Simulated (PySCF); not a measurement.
Ionisation energy of Po(2+) by level of theory

Po(2+) [Xe] 4f14 5d10 6s2 6p2 (3P) → Po(3+) [Xe] 4f14 5d10 6s2 6p1 (2P), as a difference of total energies. Calculation: PySCF 2.14, in aug-cc-pVTZ-DK3 (9s8p6d3f, 84 functions); the spin-free X2C one-electron Hamiltonian (Gaussian nucleus). Correlated levels: valence: [Xe] 4f14 5d10 frozen. The calculations carry no spin-orbit coupling.

```json
{"method": "UHF", "ionisation energy (eV)": "25.635"}
{"method": "LDA", "ionisation energy (eV)": "26.399"}
{"method": "PBE", "ionisation energy (eV)": "26.135"}
{"method": "PBE0", "ionisation energy (eV)": "26.207"}
{"method": "r2SCAN", "ionisation energy (eV)": "26.288"}
{"method": "TPSS", "ionisation energy (eV)": "26.069"}
{"method": "B3LYP", "ionisation energy (eV)": "26.224"}
{"method": "MP2 (valence)", "ionisation energy (eV)": "25.912"}
{"method": "SCS-MP2 (valence)", "ionisation energy (eV)": "25.855"}
```

Problem. How much does correlation contribute at MP2 (valence)?

Solution. 25.912 − (25.635) = 0.277 eV, measured against UHF.

Spin-orbit coupling is strong in these open shells (close to jj coupling). The scalar numbers leave it out and a first-order estimate fails, so it can dominate the gap to the real levels.

Errors of the correlated levels include the incompleteness of this basis and the frozen core.

For comparison: 27.3 ± 0.7 eV (semi-empirical (NIST evaluation); NIST Atomic Spectra Database, ionization energies).
